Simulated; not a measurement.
Geometry (Å), basis def2-TZVPD:
```xyz
15

C     -1.65692    -0.79636    -0.38565
C     -0.52278     0.04773     0.19470
C     -0.46620     1.43027    -0.45296
C      0.80136    -0.68757     0.04907
O      1.82004     0.05445     0.71635
H     -2.61685    -0.29236    -0.26218
H     -1.72505    -1.77094     0.10271
H     -1.50946    -0.96630    -1.45592
H     -0.69728     0.17534     1.26862
H     -0.31107     1.34254    -1.53253
H      0.35026     2.02193    -0.04105
H     -1.40036     1.97264    -0.29402
H      0.71346    -1.69214     0.48170
H      1.04011    -0.80010    -1.01782
H      2.66311    -0.39068     0.58875
```

Output of a run of the program:

```
WARN dft: RAYON_NUM_THREADS=12 ignored (pool sized by the plan → 12); use --threads N
Functional definition: B2PLYP
integrals: 0.76 GiB planned
1953 factors; integrals over basis functions are off by at most 1.2e-3 eV
0.44 GiB of the device are held for the grids
1.43 GiB of device memory are held for the factors and their scratch space
mean field: 2.64 GiB planned
mean field evaluation 1: about -6331.4294 eV, gradient 4.0e1 eV
mean field evaluation 2: about -6331.4658 eV, gradient 4.0e1 eV
mean field evaluation 4: about -6340.1647 eV, gradient 3.6e0 eV
mean field evaluation 8: about -6340.4966 eV, gradient 1.0e0 eV
mean field evaluation 16: about -6340.5387 eV, gradient 1.4e-2 eV
mean field evaluation 32: about -6340.5387 eV, gradient 4.7e-6 eV
mean field -6340.53867120 eV, -233.0104983951 hartree, gradient 4.7e-6 eV, S^2 2.006792; 0 other end points of the search recorded, 0 dependent functions left out
5 core orbitals not correlated
reference -6340.53887512 eV, -233.0105058890 hartree; 17, 15 occupied and 256, 258 virtual orbitals, 1953 factors
second order -29.33874621 eV of doubles, -0.00000000 eV of singles
Total energy: -6348.46033660 eV, -233.3016142289 hartree
```

Q: Write an input that produces this run.

A: One answer among several that fit: 
Input:
```yaml
crystal:
  periodic: [false, false, false]
  atoms:
    - {symbol: C, position_ang: [-1.65691817, -0.79636213, -0.38564540]}
    - {symbol: C, position_ang: [-0.52278099, 0.04773370, 0.19469952]}
    - {symbol: C, position_ang: [-0.46619912, 1.43026824, -0.45296424]}
    - {symbol: C, position_ang: [0.80136404, -0.68756656, 0.04906601]}
    - {symbol: O, position_ang: [1.82004174, 0.05445435, 0.71634923]}
    - {symbol: H, position_ang: [-2.61685148, -0.29235873, -0.26218020]}
    - {symbol: H, position_ang: [-1.72504826, -1.77093654, 0.10270601]}
    - {symbol: H, position_ang: [-1.50946393, -0.96629567, -1.45591552]}
    - {symbol: H, position_ang: [-0.69727634, 0.17533522, 1.26861938]}
    - {symbol: H, position_ang: [-0.31107238, 1.34253724, -1.53252840]}
    - {symbol: H, position_ang: [0.35026452, 2.02193010, -0.04104718]}
    - {symbol: H, position_ang: [-1.40035727, 1.97263530, -0.29401560]}
    - {symbol: H, position_ang: [0.71345967, -1.69213926, 0.48169695]}
    - {symbol: H, position_ang: [1.04011140, -0.80010022, -1.01781706]}
    - {symbol: H, position_ang: [2.66310579, -0.39068173, 0.58875250]}
basis:
  gaussian:
    orbitals: def2-TZVPD
hamiltonian:
  xc: {name: B2PLYP}
magnetization: {spin_polarized: true, initial_magnetization: 2}
correlation: {electrons: outside_noble_gas}
```
